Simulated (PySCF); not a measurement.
Compound: C4H6ClGeN.
SMILES: `N#C[C@@H]1C[C@@H]1[GeH2][Cl]`

The closed-shell SCF was solved with PySCF and density fitting under several settings on one GFN2-xTB geometry (grid level 2 and gas phase unless stated).

| settings | basis functions | SCF cycles | E (Eh) | HOMO (eV) | LUMO (eV) | dipole (D) |
| --- | --- | --- | --- | --- | --- | --- |
| PBE0/pcSseg-1 | 180 | 12 | -2747.0541 | -8.66 | -0.10 | 4.83 |
| PBE0/def2-SVPD | 213 | 12 | -2746.7765 | -8.67 | -0.36 | 4.84 |

Q: Estimate the rows for these settings: (1) PBE0/pcseg-1; (2) PBE0/6-31G*, IEF-PCM water.

A: 
```csv
settings,basis functions,SCF cycles,E (Eh),HOMO (eV),LUMO (eV),dipole (D)
PBE0/pcseg-1,145,12,-2747.0156,-8.68,-0.16,4.84
"PBE0/6-31G*, IEF-PCM water",132,12,-2747.0188,-8.30,0.12,6.55
```

Q: Over all rows, what range does the HOMO–LUMO gap span?

A: From 8.31 eV (PBE0/def2-SVPD) to 8.56 eV (PBE0/pcSseg-1).

Q: And the dipole moment?

A: From 4.83 D (PBE0/pcSseg-1) to 6.55 D (PBE0/6-31G*, IEF-PCM water); the largest is 1.36 times the smallest, and the median is 4.84 D.

Q: Compare two rows with the functional PBE0: PBE0/def2-SVPD and PBE0/pcseg-1. Which energy is lower, and by how much?

A: PBE0/pcseg-1 (145 functions) lies 0.2391 Eh or 150 kcal/mol below PBE0/def2-SVPD (213 functions). The smaller set gives the lower energy; the two sets aren't nested, so the variational bound doesn't order them by size.

Cycle counts include a coarse-grid stage where the run had one. All basis functions are spherical, in the Pople sets too. The structure is a single GFN2-xTB conformer; no vibrational corrections.

Shape of the structure used: `[N:1]#[C:2][C@@H:3]1[CH2:4][C@@H:5]1[GeH2:6][Cl:7]`: C4–C5–Ge6–Cl7 10°.

Wall times with 13 atoms in the input: TDDFT PBE0/pcseg-1, 58 s; PBE0/6-31G* indirect spin-spin coupling, 77 s; PBE0/pcSseg-1 NMR shielding, 1.8 min; TDDFT PBE0/def2-SVPD, 2.1 min. They ran on one thread (processor not recorded). The times give a sense of scale, and aren't a controlled comparison.
